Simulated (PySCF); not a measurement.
**Computed structure and properties of [Gd(MeCOO)]2+**

System: [Gd(MeCOO)]2+ (singlet in the valence; each metal's 4f electrons, 7 of them, lie in its core potential, out of spins and levels); start: template (Cs). Method: PySCF 2.14.0, RKS BP86, Gd lcecp-1-SVP with ECP53, O def2-SVP, C def2-SVP, H def2-SVP; non-relativistic Hamiltonian with scalar-relativistic core potentials where named; density fitting; no spin-orbit coupling.

Input of the relaxation:

```python
mol = gto.M(atom='''
Gd     0.00000     0.00000    -0.79047
O      1.10000     0.00000     1.42383
O     -1.10000     0.00000     1.42383
C      0.00000     0.00000     2.05383
C      0.00000     0.00000     3.56383
H     -1.02770     0.00000     3.92713
H      0.51380    -0.89000     3.92713
H      0.51380     0.89000     3.92713''',
    basis={'Gd': 'lcecp-1-SVP', 'O': 'def2-SVP', 'C': 'def2-SVP', 'H': 'def2-SVP'},
    ecp={'Gd': 'lcecp-1-SVP'},
    charge=2, spin=0)
mf = dft.RKS(mol, xc='B88,P86')
mf.grids.atom_grid = (50, 194)  # f atoms: unpruned, at least (60, 302)
mf = mf.density_fit()  # fitting sets: Gd AutoAux, O def2-universal-JKFIT, C def2-universal-JKFIT, H def2-universal-JKFIT
mf.conv_tol = 1e-08; mf.max_cycle = 55
mf.kernel(dm0)  # dm0: converged density of the start geometry
# quasi-Newton relaxation in Cartesian coordinates to a largest gradient under 0.00045 Eh/bohr, steps kept in the point group
```

Run from Python with OMP_NUM_THREADS=2; the lines above give its settings. Where DIIS fails, smearing, a level shift and second-order steps follow.
It took 58 s on 2 threads of Arm Neoverse N1, with other jobs on the host, from the converged density of the start.

Course of the relaxation:

```
step  energy above end (eV)  largest force component within the symmetry (eV/Å)
   0                 1.2164                                               4.073
   1                 0.5978                                               3.756
   2                 0.0864                                               2.545
   3                 0.0206                                               1.054
   4                 0.0007                                               0.136
   5                 0.0001                                               0.027
   6                 0.0000                                               0.025
   7                 0.0000                                               0.006
```

Relaxed geometry (Cs):

```xyz
8

Gd    0.0206    0.0000   -0.4989
O     1.0921    0.0000    1.3416
O    -1.1065    0.0000    1.3160
C    -0.0189    0.0000    2.0644
C    -0.0306    0.0000    3.5238
H    -1.0596    0.0000    3.9274
H     0.5513   -0.8808    3.8910
H     0.5513    0.8808    3.8910
```

```csv
contact,Å
Gd1–O2 (MeCOO),2.130
```

On the finer grid (75, 302):

```json
{"HOMO": "-17.90 eV", "LUMO": "-13.72 eV", "Dipole about the centre of mass": "1.18 D", "Set of Mulliken populations of Gd1 outside the core potential": "s 2.15, p 6.10, d 0.91, f 0.05", "D3(BJ) dispersion energy (not in the energies)": "-0.273 eV"}
```

```csv
atom,Mulliken (e),Löwdin (e),spin (e)
Gd1,1.78,1.65,0.00
O2,-0.29,-0.11,0.00
O3,-0.28,-0.10,0.00
C4,0.27,0.23,0.00
C5,0.01,-0.03,0.00
H6,0.16,0.10,0.00
H7,0.17,0.13,0.00
H8,0.17,0.13,0.00
```

The 4f levels lie in the core potential and are missing. Their spin isn't counted.

On the grid (50, 194), as all that follows. Harmonic modes: a minimum within the noise of the softest modes; lowest 49 cm⁻¹ (negative: unstable), highest 3115 cm⁻¹, zero-point energy 1.307 eV.

Taking off one MeCOO (charge -1, singlet; the rest: singlet) in vacuum, both parts rigid, costs 25.47 eV; the small basis without counterpoise inflates it. Most of it is the attraction of opposite charges; other ways to part are cheaper, and one spin state was tried for the rest.

Rigid scan of MeCOO along the line from its metal, all other atoms held (where the atom bridges, its other bond changes as well):

distance to the donors' midpoint (Å), energy (eV) and a bar:
```
     1.53      1.520 ##############################
     1.63      0.598 ############
     1.73      0.133 ###
     1.83      0.000 
     1.93      0.105 ##
     2.03      0.375 #######
     2.23      1.199 ########################
```

One start shape was tried, so this needn't be the lowest isomer.

An lcecp potential fixes the number of 4f electrons, so in runs with it no electron can move into or out of that shell.
